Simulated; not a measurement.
Trend from Ac2+ to Lr2+: ionisation energy by Delta-SCF between NIST ground configurations, and size. Calculated with a radial shooting solver on a logarithmic mesh with Libxc functionals: scalar-relativistic Kohn-Sham, r2SCAN, spin-polarised, spherical densities, finite nucleus; open shells are filled with parallel spins first (spin-orbit coupling, left out, can overturn this in heavy ions); meta-GGA in the generalised Kohn-Sham scheme; Fermi nuclear charge, rms radius of each element as measured or else 0.836 A^(1/3) + 0.57 fm.

species  configuration  configuration of the ion  IE (eV)  NIST (eV)       kind  r at 0.001 e/bohr^3 (bohr)
Ac2+          [Rn] 7s1                      [Rn]   17.254      17.44  semi-emp.                        4.56
Th2+      [Rn] 5f1 6d1                  [Rn] 5f1   17.454      18.32  semi-emp.                        4.12
Pa2+      [Rn] 5f2 6d1                  [Rn] 5f2   17.921       18.6  semi-emp.                        4.07
U2+           [Rn] 5f4                  [Rn] 5f3   19.938       19.8       exp.                        3.81
Np2+          [Rn] 5f5                  [Rn] 5f4   21.415       19.7  semi-emp.                        3.76
Pu2+          [Rn] 5f6                  [Rn] 5f5   22.818       21.1  semi-emp.                        3.70
Am2+          [Rn] 5f7                  [Rn] 5f6   24.161       21.7  semi-emp.                        3.65
Cm2+          [Rn] 5f8                  [Rn] 5f7   20.198       20.1  semi-emp.                        3.62
Bk2+          [Rn] 5f9                  [Rn] 5f8   21.800       21.6  semi-emp.                        3.59
Cf2+         [Rn] 5f10                  [Rn] 5f9   23.297       22.4  semi-emp.                        3.55
Es2+         [Rn] 5f11                 [Rn] 5f10   24.710       22.7  semi-emp.                        3.51
Fm2+         [Rn] 5f12                 [Rn] 5f11   26.056       23.2  semi-emp.                        3.47
Md2+         [Rn] 5f13                 [Rn] 5f12   27.346       24.3  semi-emp.                        3.44
No2+         [Rn] 5f14                 [Rn] 5f13   28.588       25.8  semi-emp.                        3.40
Lr2+     [Rn] 5f14 7s1                 [Rn] 5f14   21.637      21.80     theory                        4.04

Reference values: NIST Atomic Spectra Database (exp. = measured, semi-emp. = semi-empirical, theory = theoretical value adopted there). Open shells are spherical and high-spin; term and fine-structure splittings are not resolved. Spin-orbit splitting is averaged out at the scalar-relativistic level.

Time and hardware: 30 timed runs behind this took 0.24 to 0.32 s of wall time each (median 0.29 s), on one thread (processor not recorded).
